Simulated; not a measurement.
A made-up structure of CH4B2O, singlet:

```csv
atom,x (Å),y (Å),z (Å)
B1,-0.3577,1.5053,0.0778
C2,0.5751,0.6607,-0.5231
O3,0.7090,-0.7086,-0.4467
B4,-0.1486,-1.4294,0.2979
H5,-1.0811,2.3149,0.5239
H6,1.3296,1.1245,-1.1581
H7,0.0051,-2.6121,0.3355
H8,1.3104,-1.2557,-0.9757
```

It is relaxed with PBE-D4/def2-SVP and then PBE0-D4/def2-TZVP. Atoms count as bonded within 1.22 times the sum of their covalent radii (H–H: 0.88 Å). The end point is not checked to be a true minimum.

Question: Does its bonding change? (Judge from chemistry; the calculation decides.)

Answer: Computed: Yes. Formed: B1–B4, C2–B4; broken: none.

Where it ends: The first stage lowers the energy by 4.14 eV in 16 steps. It ends as CH₄B₂O ([BH]1[BH]2[OH][CH]12):
```xyz
8
angstrom
B -0.3083 0.8385 0.4950
C 0.6374 0.5971 -0.5832
O 1.3855 -0.6665 -0.1538
B -0.0990 -0.7291 0.2627
H -1.1091 1.6918 0.6727
H 0.9298 0.8573 -1.5948
H -0.6502 -1.7369 -0.0563
H 1.5555 -1.2526 -0.9110
```

Labels in which every atom is bracketed show which atoms are joined, not bond orders.

For scale, one of the runs: PBE0-D4/def2-TZVP relaxation, 148 basis functions, launched by `dft run in.yaml --threads 2 --pin off --events-out ev --progress --plain --max-ram 4352MiB`. The run took about 22 s on 2 CPU threads of an Intel Xeon Platinum 8375C (shared host).
